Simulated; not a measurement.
Problem. These are the eigenvalues of the occupied orbitals of an atom or ion with whole-number occupations (hartree). Calculated with a radial shooting solver on a logarithmic mesh with Libxc functionals: Dirac Kohn-Sham, BP86, spin-unpolarised, spherical densities, finite nucleus; Fermi nuclear charge, rms radius of each element as measured or else 0.836 A^(1/3) + 0.57 fm.

orbital  eigenvalue
1s1/2     -5632.461
2s1/2     -1100.369
2p1/2     -1067.445
2p3/2     -816.3692
3s1/2     -287.3905
3p1/2     -271.8030
3p3/2     -212.2760
3d3/2     -187.7741
3d5/2     -176.6183
4s1/2     -77.84526
4p1/2     -70.47286
4p3/2     -54.10221
4d3/2     -42.50303
4d5/2     -39.65086
4f5/2     -24.37087
4f7/2     -23.56475
5s1/2     -18.24473
5p1/2     -15.13009
5p3/2     -10.78099
5d3/2      -6.22981
5d5/2      -5.59341
6s1/2      -2.64985
6p1/2      -1.69901
6p3/2      -1.02132
5f5/2      -0.54857
5f7/2      -0.45105
7s1/2      -0.22875
7p1/2      -0.09221

Which element is it, and in what charge state? The configuration may be excited. Open shells, if any, fill j = l - 1/2 first.

Solution. Z = 103, lawrencium, charge 0: Lr in [Rn] 5f14 7s2 7p1. The list shows which subshells hold electrons but not how many an open one holds; the 1s level, -5632.5 hartree, gives Z - s = 106.1 by -(Z - s)^2/2, which with screening and relativity narrows Z to a few neighbours, and the depths of the outer levels then fix element, charge and occupations together.

Time and hardware: the calculation behind this needed 0.32 s of wall time on one thread (processor not recorded).
